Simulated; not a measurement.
`O=CB(O)O` + H₂O → `OB(O)O` + `C=O`  (formal hydrolysis of a B–C bond)

Computed with an electronic-structure code on PBE0-D4/def2-TZVP structures; ΔE is electronic, products minus reactants. CBS: MP2 limit from def2 TZ/QZ plus the TZ coupled-cluster correction, frozen cores. This one scheme is used for every species. Functionals use def2-TZVPP. B3LYP here is the variant with VWN-RPA as its local correlation; programs differ in this. One conformer a species, not always the lowest.

`O=CB(O)O`:

```xyz
8

O    -0.448   -1.426   -1.379
C    -0.530   -1.080   -0.221
B     0.120    0.319    0.222
O     0.036    0.717    1.511
O     0.735    1.051   -0.734
H    -1.052   -1.736    0.509
H     0.455    1.567    1.674
H     0.683    0.589   -1.581
```

H₂O:

Cartesian coordinates in Å:
```
O -0.193 -0.220 0.256
H 0.753 -0.069 0.214
H -0.560 0.289 -0.470
```

`OB(O)O`:

Z-matrix (Å, degrees):
```
B
O 1 1.366
O 1 1.366 2 120.0
O 1 1.366 2 120.0 3 180.0
H 2 0.960 1 112.2 3 -0.0
H 3 0.960 1 112.2 2 180.0
H 4 0.960 1 112.2 2 0.0
```

`C=O`:

Cartesian coordinates in Å:
```
C 0.001 -0.001 0.005
O -0.278 0.232 -1.134
H 0.240 0.804 0.728
H 0.036 -1.036 0.401
```

| level | ΔE (kJ/mol) | difference from CCSD(T)/CBS |
| --- | --- | --- |
| PBE-D4 | -105.9 | 6.0 |
| r2SCAN-D4 | -116.9 | -5.0 |
| PBE0-D4 | -112.5 | -0.6 |
| B3LYP-D4 | -115.7 | -3.8 |
| ωB97X-V | -114.8 | -2.9 |
| ωB97M-V | -115.2 | -3.3 |
| B2PLYP | -118.5 | -6.6 |
| PBE | -107.7 | 4.2 |
| r2SCAN | -117.4 | -5.5 |
| PBE0 | -114.2 | -2.3 |
| B3LYP | -118.6 | -6.7 |
| HF/def2-TZVPP | -137.2 | -25.3 |
| MP2/def2-TZVPP | -116.9 | -5.0 |
| SCS-MP2/def2-TZVPP | -118.9 | -7.0 |
| CCSD/def2-TZVPP | -119.2 | -7.3 |
| CCSD(T)/def2-TZVPP | -115.9 | -4.0 |
| HF/def2-QZVPP | -136.9 | -25.0 |
| MP2/def2-QZVPP | -114.5 | -2.6 |
| SCS-MP2/def2-QZVPP | -116.7 | -4.8 |
| HF/CBS(def2) | -136.9 | -25.0 |
| MP2/CBS(def2) | -112.8 | -0.9 |
| CCSD/CBS(def2) | -115.1 | -3.2 |
| CCSD(T)/CBS | -111.9 | 0 |

Largest T1 diagnostic among the species: 0.015.

In def2-TZVPP, CCSD(T) changes the Hartree–Fock value by +21.3 kJ/mol (the triples alone add +3.3 kJ/mol) and MP2 changes it by +20.3 kJ/mol. From PBE to PBE0 (25 % exact exchange), in def2-TZVPP and without D4, ΔE moves by −6.5 kJ/mol.

CCSD(T)/CBS has its own doubt, a few kJ/mol and more with outer-core shells, so smaller differences from it don't rank the levels.

Wall times of runs on species here (3 to 8 atoms): PBE-D4/def2-TZVPP single point (4 runs), 0.25 to 1.5 s each; B3LYP-D4/def2-TZVPP single point (4 runs), 0.25 to 2.2 s each; r2SCAN-D4/def2-TZVPP single point (4 runs), 0.45 to 2.4 s each; wB97M-V/def2-TZVPP single point (4 runs), 0.55 to 5 s each; PBE0-D4/def2-TZVP relaxation (4 runs), 0.8 to 15 s each; MP2/def2-QZVPP single point, 13 s. They ran on 2 threads of AMD EPYC 7R13 or Intel Xeon 6975P-C (where recorded). Some hosts were shared, so the times are rough. The program was a development build.
